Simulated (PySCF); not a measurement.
## Electron correlation in Fm⁷⁸⁺ (fermium, charge +78)

[Ar] 3d4, high-spin 5D determinant. All numbers are calculated (PySCF 2.14, the spin-free X2C one-electron Hamiltonian (Gaussian nucleus), in an uncontracted even-tempered set (16 s from 28 bohr⁻², ratio 2.5; 13 p from 37 bohr⁻², ratio 2.5; 7 d from 37 bohr⁻², ratio 2.5; 4 f from 130 bohr⁻², ratio 2.7; 3 g from 200 bohr⁻², ratio 2.7)). Frozen: [Ne]; 12 electrons correlated; the 23 highest virtual orbitals of each spin left out.

MP2 pair energies summed by pair of shells (mhartree):

```tsv
pair	energy	share (%)
3p-3d	-196.52	38.2
3p-3p	-174.83	34.0
3s-3p	-54.04	10.5
3d-3d	-45.20	8.8
3s-3d	-34.87	6.8
3s-3s	-8.38	1.6
```

Total MP2 correlation energy: -513.82 mhartree.

At this charge the one-electron X2C treatment keeps the bare 1/r₁₂, with no two-electron picture change or Breit term. The effect here is smaller than on the frozen 1s shell; and a scalar Hamiltonian misses the large spin-orbit splitting of the p shells, which matters for ns² → np² pairs.

Spin-orbit coupling is strong in this species, so the high-spin LS determinant is a model state.
